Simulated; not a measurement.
W(CH)Me3 (C4H10W). The state is a singlet with charge 0. Geometry PBE-D4/def2-SVP; atoms count from 1.

```
atom   x (Å)   y (Å)   z (Å)
  W1   0.032   0.022  -0.099
  C2   0.555   0.382  -1.743
  H3   0.883   0.607  -2.770
  C4   0.624   1.755   0.956
  H5   0.328   1.662   2.029
  H6   0.163   2.676   0.535
  H7   1.726   1.892   0.899
  C8   1.119  -1.734   0.350
  H9   0.890  -2.063   1.392
 H10   2.217  -1.579   0.255
 H11   0.848  -2.553  -0.352
 C12  -2.054  -0.235  -0.331
 H13  -2.293  -1.040  -1.060
 H14  -2.524   0.697  -0.716
 H15  -2.514  -0.490   0.654
```

In the def2 sets W takes a core potential; there is no spin–orbit coupling. The restricted singlet is unstable towards broken spin symmetry in Hartree–Fock (as tested in another run); at PBE0-D4/def2-TZVP this wasn't settled.

Q: Estimate the Mulliken populations from the PBE0/def2-TZVP orbitals of the program.

A: 
```tsv
atom	charge (e)	d electrons
W1	1.06	4.10
C2	-0.36	–
H3	0.15	–
C4	-0.74	–
H5	0.13	–
H6	0.16	–
H7	0.16	–
C8	-0.74	–
H9	0.13	–
H10	0.16	–
H11	0.16	–
C12	-0.74	–
H13	0.16	–
H14	0.16	–
H15	0.13	–
```
Mulliken values and Mayer orders depend strongly on the basis.

Q: And the Mayer bond orders between bonded heavy atoms (over 0.3)?

A: W1–C2 2.75 (1.76 Å); W1–C4 0.96 (2.11 Å); W1–C8 0.96 (2.11 Å); W1–C12 0.96 (2.11 Å).
